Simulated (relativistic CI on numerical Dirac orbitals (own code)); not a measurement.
Slater and spin-orbit integrals, Hs⁹¹⁺

Method of calculation: Dirac-Coulomb-Breit CI, separate exchange-only KLI orbitals for each configuration, model QED (radiative potential, 1s self-energy scaled to tabulated hydrogen-like ionisation energies), unscaled Slater integrals (own radial code, finite nucleus).

Slater integrals F^k, G^k are unscaled and averaged over j, outside the closed core [Ne]; ζ comes from projecting the Hamiltonian with its Breit term on Σ l·s of the shell.

- 3s2 3p5: ζ(3p) = 1.2893e+07 cm⁻¹; <r>(3p) = 0.1125, <r^2>(3p) = 0.01488 (bohr units).
- 3s2 3p4 3d: F^2(3p,3p) = 834450, ζ(3p) = 1.2894e+07, F^2(3p,3d) = 856800, G^1(3p,3d) = 903410, G^3(3p,3d) = 602330, ζ(3d) = 1.4519e+06 cm⁻¹; <r>(3p) = 0.1125, <r^2>(3p) = 0.01489, <r>(3d) = 0.1036, <r^2>(3d) = 0.01241 (bohr units).
- 3s 3p5 3d: G^1(3s,3p) = 1.0934e+06, ζ(3p) = 1.2897e+07, G^2(3s,3d) = 765420, F^2(3p,3d) = 856690, G^1(3p,3d) = 903290, G^3(3p,3d) = 602240, ζ(3d) = 1.4571e+06 cm⁻¹; <r>(3s) = 0.1083, <r^2>(3s) = 0.01358, <r>(3p) = 0.1125, <r^2>(3p) = 0.01489, <r>(3d) = 0.1036, <r^2>(3d) = 0.01241 (bohr units).

Averages of the first 10 configurations, taken without configuration mixing, which lowers the lowest level and can move excited configurations by several eV; other configurations of the list can lie among them:

```csv
Configuration,Parity,States,Average energy above the lowest level (eV)
3s2 3p5,odd,6,800.9
3s2 3p4 3d,even,150,2277.8
3s 3p6,even,2,2796.3
3s 3p5 3d,odd,120,4256.4
3s 3p4 3d2,even,1350,5730.8
3p6 3d,even,10,6274.0
3s2 3p4 4s,even,30,7034.9
3s2 3p3 3d 4p,even,1200,9293.0
3s2 3p4 4p,odd,90,7816.2
3s 3p4 3d 4s,even,600,10481.5
```

Cost: the calculation behind this took 0.91 s (wall time) on one thread of Intel Xeon 6975P-C (Granite Rapids). The host was shared, so the time is rough.
